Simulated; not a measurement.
C4H14O6W (`C[O][W]([OH])([OH])([O]C)([O]C)[O]C`), relaxed with RKS PBE0-D4/def2-TZVP in the Gaussian-basis code of the program from a GFN2-xTB geometry. The force threshold is 0.005 eV/Å; the program also tests the step.

The species carries charge 0 and has multiplicity 1. W: def2 effective core potential.

Start:

```xyz
25

C     0.830    2.558    0.088
O    -0.036    1.608    0.638
W    -0.318   -0.038   -0.204
O    -0.634   -1.742   -1.064
O    -0.503    0.787   -1.920
O     1.529   -0.207   -0.502
C     2.070   -0.535   -1.751
O    -2.173    0.171    0.064
C    -2.987   -0.856    0.546
O    -0.136   -0.992    1.425
C     0.818   -0.589    2.369
H     0.833    3.476    0.697
H     1.857    2.149    0.051
H     0.500    2.811   -0.938
H    -0.610   -2.603   -0.626
H    -1.276    0.724   -2.495
H     1.874    0.282   -2.467
H     3.158   -0.685   -1.670
H     1.606   -1.465   -2.130
H    -3.120   -1.627   -0.236
H    -2.526   -1.318    1.441
H    -3.979   -0.463    0.820
H     1.822   -0.578    1.903
H     0.828   -1.290    3.219
H     0.574    0.422    2.743
```

```tsv
step	energy (eV)	largest force (eV/Å)	largest move (Å)
1	-18477.5188	1.225	0.000
2	-18477.7896	0.490	0.194
3	-18477.8652	0.417	0.143
4	-18477.9137	0.376	0.200
5	-18477.9428	0.275	0.193
6	-18477.9623	0.188	0.151
7	-18477.9847	0.205	0.164
8 (rejected)	-18477.9141	2.061	0.199
9	-18478.0060	0.132	0.100
10	-18478.0142	0.592	0.098
11	-18478.0317	0.197	0.150
13	-18478.0592	0.176	0.182
15	-18478.0695	0.369	0.099
17	-18478.0822	0.375	0.195
19	-18478.0906	0.109	0.097
21	-18478.0955	0.113	0.077
23	-18478.0971	0.019	0.033
25	-18478.0977	0.025	0.044
27	-18478.0980	0.038	0.030
29	-18478.0983	0.012	0.028
31	-18478.0984	0.011	0.014
33	-18478.0986	0.010	0.026
35	-18478.0986	0.012	0.008
36	-18478.0986	0.004	0.010
```

End:

```xyz
25

C     0.807    2.606    0.130
O     0.412    1.423    0.747
W    -0.083   -0.293    0.069
O    -0.482   -2.061   -0.599
O    -0.742    0.652   -1.498
O     1.496   -0.411   -0.954
C     1.768   -0.677   -2.291
O    -1.871   -0.333    0.644
C    -3.059   -0.823    0.113
O     0.595   -0.901    1.704
C     1.034   -0.423    2.932
H     0.738    3.433    0.843
H     1.846    2.523   -0.212
H     0.179    2.820   -0.743
H     0.137   -2.550   -1.144
H    -1.624    1.027   -1.471
H     1.094   -0.103   -2.935
H     2.805   -0.407   -2.509
H     1.644   -1.746   -2.515
H    -2.901   -1.830   -0.287
H    -3.819   -0.852    0.898
H    -3.424   -0.179   -0.699
H     1.962   -0.929    3.212
H     0.279   -0.621    3.700
H     1.210    0.656    2.868
```

It took 55 s on 11 threads of an AMD EPYC 7R13 on a shared host and a whole NVIDIA H100 80 GB, with 1.1 GiB of host memory at the peak.
